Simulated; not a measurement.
Reactions of C3H10BN (`CBN(C)C`).

Gas-phase electronic energies from the program, PBE0-D4/def2-TZVP geometries. CBS: MP2 limit from def2 TZ/QZ plus the TZ coupled-cluster correction, frozen cores. This one scheme is used for every species. def2 core potentials past Kr. For Ge, I, Mg outer-core shells are correlated without core-valence functions, which leaves a few kJ/mol of doubt a bond. Scalar relativity is left out up to krypton. Each species was taken in one conformer, which may not be the lowest.

| reaction | CCSD/CBS(def2) (kJ/mol) |
| --- | --- |
| `CBN(C)C` + H₂ → `BC` + `CNC` | 129 |
| `CBN(C)C` + `C#CC(=C)C` → `C=C(C)C#CC` + `CBNC` | -49 |
| `CBN(C)C` + `CC(=O)O` → `CBOC(C)=O` + `CNC` | 35 |
| `CBN(C)C` + `[OH][GeH2][I]` → `C[O][GeH2][I]` + `BN(C)C` | 100 |
| `CBN(C)C` + CH₃OH → `CBOC` + `CNC` | -2 |
| `CBN(C)C` + H₂O → `CBO` + `CNC` | 6 |
| `CBN(C)C` + NH₃ → `CBN` + `CNC` | 11 |
| `CBN(C)C` + `NCS` → `CBSCN` + `CNC` | 38 |
| `CBN(C)C` + `C[CH2][MgH]` → `C[CH](C)[MgH]` + `CBNC` | -16 |
| `CBN(C)C` + `O[SiH2]N[SiH2]Cl` → `CN([SiH2]O)[SiH2]Cl` + `BN(C)C` | 86 |

Give the CCSD(T)/CBS values in the same order. (An estimate is asked.)

Computed: 137, -47, 39, 101, 0, 10, 14, 36, -15, 85 kJ/mol.

Largest T1 diagnostic: 0.015, for `CC(=O)O`.

Wall times of runs on species here: PBE0-D4/def2-TZVP vibrational analysis (20 runs), 0.15 s to 6.6 min each. They ran on 2 to 4 threads of various AMD EPYC, Arm Neoverse and Intel Xeon processors (where recorded), plus one NVIDIA H100 GPU for one of the runs. Some shared hosts and GPUs; development build.
